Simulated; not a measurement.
Reactions of C$_{2}$H$_{9}$AlSi$_{2}$, SMILES `C[SiH2][Al]1[CH2][SiH2]1`.

Program: an electronic-structure code. Geometries: PBE0-D4/def2-TZVP. ΔE: electronic, gas phase. CCSD(T)/CBS adds triple-zeta CCSD(T) − MP2 to the extrapolated MP2 energy (def2 sets, frozen cores). This one scheme is used for every species. For Ga, Ge, Se, V outer-core shells are correlated without core-valence functions, which leaves a few kJ/mol of doubt a bond. Scalar relativity is left out up to krypton. Each species was taken in one conformer, which may not be the lowest.

| reaction | CCSD(T)/CBS(def2) (eV) |
| --- | --- |
| `C[SiH2][Al]1[CH2][SiH2]1` + `[AlH2][SiH]([SiH3])Cl` → `C[SiH2][SiH]([AlH2])Cl` + `[SiH3][Al]1[CH2][SiH2]1` | -0.03 |
| `C[SiH2][Al]1[CH2][SiH2]1` + H₂O → `C[SiH2]O` + `[CH2]1[AlH][SiH2]1` | ? |
| `C[SiH2][Al]1[CH2][SiH2]1` + `[O]=[V]([OH])([OH])[OH]` → `C[O][V](=[O])([OH])[OH]` + `[SiH3][Al]1[CH2][SiH2]1` | 0.89 |
| `C[SiH2][Al]1[CH2][SiH2]1` + `F[CH2][GeH3]` → `C[SiH2]CF` + `[GeH3][Al]1[CH2][SiH2]1` | -0.41 |
| `C[SiH2][Al]1[CH2][SiH2]1` + `C[Si](F)(F)F` → `C[SiH2][Si](F)(F)F` + `[CH3][Al]1[CH2][SiH2]1` | 0.35 |
| `C[SiH2][Al]1[CH2][SiH2]1` + `[AlH2][NH][AlH2]` → `[SiH3][Al]1[CH2][SiH2]1` + `[CH3][AlH][NH][AlH2]` | -0.09 |
| `C[SiH2][Al]1[CH2][SiH2]1` + `C=C(O)F` → `C=C(F)O[SiH2]C` + `[CH2]1[AlH][SiH2]1` | ? |
| `C[SiH2][Al]1[CH2][SiH2]1` + `S[SiH2][SeH]` → `C[Se][SiH2]S` + `[SiH3][Al]1[CH2][SiH2]1` | 0.37 |
| `C[SiH2][Al]1[CH2][SiH2]1` + `PS` → `[SH][Al]1[CH2][SiH2]1` + `C[SiH2]P` | -1.28 |
| `C[SiH2][Al]1[CH2][SiH2]1` + `[F][GaH][Cl]` → `[CH2]1[AlH][SiH2]1` + `C[SiH2][Ga]([F])[Cl]` | ? |

(1) Fill in the missing values. (An estimate is asked.)

Largest T1 diagnostic: 0.032, for `[O]=[V]([OH])([OH])[OH]`, so its coupled-cluster energy is less sure.

Answers

(1) Computed: `C[SiH2][Al]1[CH2][SiH2]1` + H₂O → `C[SiH2]O` + `[CH2]1[AlH][SiH2]1`: -0.78 eV; `C[SiH2][Al]1[CH2][SiH2]1` + `C=C(O)F` → `C=C(F)O[SiH2]C` + `[CH2]1[AlH][SiH2]1`: -0.85 eV; `C[SiH2][Al]1[CH2][SiH2]1` + `[F][GaH][Cl]` → `[CH2]1[AlH][SiH2]1` + `C[SiH2][Ga]([F])[Cl]`: -0.20 eV.

Wall times of runs on species here (3 to 14 atoms): PBE0-D4/def2-TZVP relaxation (26 runs), 0.8 s to 3.1 min each on 2 to 4 threads, plus one NVIDIA H100 GPU for 3 of the runs; PBE0-D4/def2-TZVP vibrational analysis (21 runs), 0.8 s to 4.8 min each on 2 to 4 threads, plus one NVIDIA H100 GPU for 2 of the runs. They ran on various AMD EPYC, Arm Neoverse and Intel Xeon processors (where recorded). Some hosts and some GPUs were shared, and the program was a development build.
